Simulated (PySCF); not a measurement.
Isomers of C8H16, one GFN2-xTB conformer each. Single-point energies are computed at PBE0/pcSseg-1 (PySCF, gas phase, no added dispersion term), electronic only.

```csv
SMILES,GFN2-xTB relative energy (kJ/mol)
C[C@@H]1CCC[C@H](C)C1,0.0
C=C(C)CC(C)(C)C,121.1
C[C@H]1CC[C@H](C)CC1,0.0
CC(C)C1CCCC1,23.8
CC(C)=C(C)C(C)C,117.5
C[C@@H]1CCC[C@@H](C)C1,6.3
C[C@@H]1CCCC[C@H]1C,4.5
```

Conformers: `[CH3:1][C@@H:2]1[CH2:3][CH2:4][CH2:5][C@H:6]([CH3:7])[CH2:8]1` with C1–C2–C3–C4 180°, C2–C3–C4–C5 58°, C3–C4–C5–C6 -58°, C4–C5–C6–C7 180°; `[CH2:1]=[C:2]([CH3:3])[CH2:4][C:5]([CH3:6])([CH3:7])[CH3:8]` with C1–C2–C4–C5 -84°; `[CH3:1][C@H:2]1[CH2:3][CH2:4][C@H:5]([CH3:6])[CH2:7][CH2:8]1` with C1–C2–C3–C4 180°, C2–C3–C4–C5 -58°, C3–C4–C5–C6 180°, C4–C5–C7–C8 -57°; `[CH3:1][CH:2]([CH3:3])[CH:4]1[CH2:5][CH2:6][CH2:7][CH2:8]1` with C1–C2–C4–C5 -176°, C2–C4–C5–C6 -158°, C4–C5–C6–C7 43°, C5–C6–C7–C8 -35°, C6–C7–C8–C4 14°; `[CH3:1][C:2]([CH3:3])=[C:4]([CH3:5])[CH:6]([CH3:7])[CH3:8]` with C2–C4–C6–C7 104°; `[CH3:1][C@@H:2]1[CH2:3][CH2:4][CH2:5][C@@H:6]([CH3:7])[CH2:8]1` with C1–C2–C3–C4 -179°, C2–C3–C4–C5 58°, C3–C4–C5–C6 -57°, C4–C5–C6–C7 -72°; `[CH3:1][C@@H:2]1[CH2:3][CH2:4][CH2:5][CH2:6][C@H:7]1[CH3:8]` with C1–C2–C3–C4 178°, C2–C3–C4–C5 58°, C3–C4–C5–C6 -57°, C4–C5–C6–C7 58°.

**Question.** What does PBE0/pcSseg-1 give for the same structures?

**Answer.** 
```tsv
SMILES	PBE0/pcSseg-1 E (Eh)	PBE0/pcSseg-1 (kJ/mol)	GFN2-xTB (kJ/mol)	point group
C[C@H]1CC[C@H](C)CC1	-314.07745	0.0	0.0	C2h
C[C@@H]1CCC[C@H](C)C1	-314.07736	0.2	0.0	Cs
C[C@@H]1CCCC[C@H]1C	-314.07539	5.4	4.5	C2
C[C@@H]1CCC[C@@H](C)C1	-314.07465	7.4	6.3	C1
CC(C)C1CCCC1	-314.06487	33.0	23.8	C1
C=C(C)CC(C)(C)C	-314.03966	99.2	121.1	C1
CC(C)=C(C)C(C)C	-314.03888	101.3	117.5	C1
```

Both levels put the same isomer lowest; measured from each level's own lowest isomer, the values differ by up to 21.9 kJ/mol (C=C(C)CC(C)(C)C: 121.1 against 99.2). As drawn, the highest has a C=C bond outside aromatic rings, which the lowest lacks. Neighbours about 10 kJ/mol apart or less (C[C@H]1CC[C@H](C)CC1 and C[C@@H]1CCC[C@H](C)C1; C[C@@H]1CCC[C@H](C)C1 and C[C@@H]1CCCC[C@H]1C; C[C@@H]1CCCC[C@H]1C and C[C@@H]1CCC[C@@H](C)C1; C=C(C)CC(C)(C)C and CC(C)=C(C)C(C)C) can change places with a better method, another conformer or zero-point energy. C[C@@H]1CCC[C@H](C)C1 and C[C@@H]1CCC[C@@H](C)C1 are stereoisomers, 7.2 kJ/mol apart in the conformers taken.

**Question.** Which frontier levels, dipoles and rotational constants go with these structures?

**Answer.** 
| SMILES | HOMO (eV, PBE0/pcSseg-1) | LUMO (eV) | dipole (D) | A, B, C (MHz) |
| --- | --- | --- | --- | --- |
| C[C@H]1CC[C@H](C)CC1 | -8.15 | 1.62 | 0.00 | 4162, 1337, 1094 |
| C[C@@H]1CCC[C@H](C)C1 | -8.18 | 1.54 | 0.15 | 2968, 1620, 1138 |
| C[C@@H]1CCCC[C@H]1C | -8.14 | 1.63 | 0.05 | 2656, 1922, 1218 |
| C[C@@H]1CCC[C@@H](C)C1 | -8.15 | 1.40 | 0.09 | 2874, 1714, 1307 |
| CC(C)C1CCCC1 | -8.56 | 1.41 | 0.07 | 3688, 1368, 1079 |
| C=C(C)CC(C)(C)C | -6.98 | 0.49 | 0.45 | 3028, 1381, 1227 |
| CC(C)=C(C)C(C)C | -6.22 | 0.89 | 0.13 | 2790, 1384, 1156 |

**Question.** As an exercise, what shares would exp(−E/RT) give at 2000 K from these electronic energies alone (no entropy, no degeneracies)?

**Answer.** RT = 16.629 kJ/mol: C[C@H]1CC[C@H](C)CC1 28.6 %, C[C@@H]1CCC[C@H](C)C1 28.2 %, C[C@@H]1CCCC[C@H]1C 20.7 %, C[C@@H]1CCC[C@@H](C)C1 18.4 %, CC(C)C1CCCC1 3.9 %, C=C(C)CC(C)(C)C 0.1 %, CC(C)=C(C)C(C)C 0.1 %.

Cost: 7 timed runs behind this (PBE0/pcSseg-1 NMR shielding; inputs of 24 atoms) took 38 to 77 s of wall time each (median 59 s), on one thread (processor not recorded).
